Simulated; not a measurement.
Tb(fmdH)3 (C3H9N6Tb). Total charge 0; septet. Geometry r2SCAN-D4/def2-SVP; atoms count from 1.

| atom | x (Å) | y (Å) | z (Å) |
| --- | --- | --- | --- |
| Tb1 | -0.004 | 0.004 | -0.006 |
| N2 | -1.019 | 0.191 | 2.128 |
| C3 | -1.601 | 1.339 | 1.805 |
| N4 | -1.410 | 1.820 | 0.584 |
| H5 | -1.198 | -0.115 | 3.078 |
| H6 | -2.229 | 1.886 | 2.541 |
| H7 | -1.883 | 2.698 | 0.404 |
| N8 | 0.200 | -2.348 | -0.218 |
| C9 | -0.828 | -2.411 | -1.054 |
| N10 | -1.445 | -1.283 | -1.380 |
| H11 | 0.621 | -3.245 | -0.005 |
| H12 | -1.164 | -3.385 | -1.471 |
| H13 | -2.219 | -1.403 | -2.024 |
| N14 | 2.231 | 0.625 | 0.482 |
| C15 | 2.429 | 1.072 | -0.750 |
| N16 | 1.423 | 1.004 | -1.613 |
| H17 | 3.041 | 0.698 | 1.088 |
| H18 | 3.413 | 1.490 | -1.054 |
| H19 | 1.642 | 1.363 | -2.536 |

In the def2 sets Tb takes a core potential; there is no spin–orbit coupling. With an open 4f shell the SCF may have ended on a state above the lowest. No other spin state of charge 0 was run.

Q: Estimate the Mulliken populations from the PBE0/def2-TZVP orbitals of the program.

A: 
| atom | charge (e) | spin (α − β) | d electrons |
| --- | --- | --- | --- |
| Tb1 | 1.69 | 6.03 | 10.78 |
| N2 | -0.65 | 0.00 | – |
| C3 | 0.22 | -0.01 | – |
| N4 | -0.65 | 0.00 | – |
| H5 | 0.21 | 0.00 | – |
| H6 | 0.10 | 0.00 | – |
| H7 | 0.21 | 0.00 | – |
| N8 | -0.65 | 0.00 | – |
| C9 | 0.22 | -0.01 | – |
| N10 | -0.65 | 0.00 | – |
| H11 | 0.21 | 0.00 | – |
| H12 | 0.10 | 0.00 | – |
| H13 | 0.21 | 0.00 | – |
| N14 | -0.65 | 0.00 | – |
| C15 | 0.22 | -0.01 | – |
| N16 | -0.65 | 0.00 | – |
| H17 | 0.21 | 0.00 | – |
| H18 | 0.10 | 0.00 | – |
| H19 | 0.21 | 0.00 | – |
Mulliken values and Mayer orders depend strongly on the basis.

Q: Where does the spin sit?

A: Summed by element: Tb 6.03, N -0.01, C -0.02, H 0.00, of 6 unpaired in all. Largest on single atoms: Tb1 6.03, C9 -0.01, C3 -0.01.

Q: And the Mayer bond orders between bonded heavy atoms (over 0.3)?

A: Tb1–N2 0.33 (2.37 Å); Tb1–N4 0.33 (2.37 Å); Tb1–N8 0.33 (2.37 Å); Tb1–N10 0.33 (2.37 Å); Tb1–N14 0.33 (2.37 Å); Tb1–N16 0.32 (2.37 Å); N2–C3 1.41 (1.33 Å); C3–N4 1.41 (1.33 Å); N8–C9 1.41 (1.33 Å); C9–N10 1.41 (1.33 Å); N14–C15 1.41 (1.33 Å); C15–N16 1.41 (1.33 Å).
